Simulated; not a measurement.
Values are calculated unless marked as measured or tabulated.
Minus the highest occupied eigenvalue as an estimate of the ionisation energy, Np40+ to Np59+. The LB94 potential has the -1/r tail that LDA and GGA lack but no energy functional. Code: a radial shooting solver on a logarithmic mesh with Libxc functionals. Model: non-relativistic Kohn-Sham, LB94 model potential, spin-polarised, spherical densities, point nucleus; open shells are filled with parallel spins first (spin-orbit coupling, left out, can overturn this in heavy ions); relativity is left out, which matters for an element this heavy.

species      configuration     HOMO  -e(HOMO) (eV)  <r> (bohr)  IE, NIST (eV)    kind
Np40+        [Kr] 4d10 4f7    4f up         1868.4       0.307           1820  theory
Np41+        [Kr] 4d10 4f6    4f up         1940.7       0.304           1910  theory
Np42+        [Kr] 4d10 4f5    4f up         2013.9       0.301           1990  theory
Np43+        [Kr] 4d10 4f4    4f up         2088.0       0.298           2070  theory
Np44+        [Kr] 4d10 4f3    4f up         2163.1       0.296           2140  theory
Np45+        [Kr] 4d10 4f2    4f up         2239.1       0.293           2230  theory
Np46+        [Kr] 4d10 4f1    4f up         2316.1       0.290           2310  theory
Np47+            [Kr] 4d10       4d         2681.6       0.318           2675  theory
Np48+             [Kr] 4d9  4d down         2752.9       0.316           2745  theory
Np49+             [Kr] 4d8  4d down         2824.7       0.314           2817  theory
Np50+             [Kr] 4d7  4d down         2897.1       0.312           2894  theory
Np51+             [Kr] 4d6  4d down         2970.0       0.311           2969  theory
Np52+             [Kr] 4d5    4d up         3054.6       0.309           3041  theory
Np53+             [Kr] 4d4    4d up         3128.9       0.307           3181  theory
Np54+             [Kr] 4d3    4d up         3203.8       0.306           3255  theory
Np55+             [Kr] 4d2    4d up         3279.3       0.304           3338  theory
Np56+             [Kr] 4d1    4d up         3355.2       0.302           3413  theory
Np57+                 [Kr]       4p         3643.1       0.315           3718  theory
Np58+    [Ar] 3d10 4s2 4p5  4p down         3716.6       0.314           3792  theory
Np59+    [Ar] 3d10 4s2 4p4  4p down         3790.5       0.312           3872  theory

Reference values: NIST Atomic Spectra Database (exp. = measured, semi-emp. = semi-empirical, theory = theoretical value adopted there). Relativity is left out here, which matters for elements this heavy. Open shells are spherical and high-spin; term and fine-structure splittings are not resolved.

Timing: 20 timed runs behind this took 0.25 to 0.35 s of wall time each (median 0.3 s), on one thread (processor not recorded).
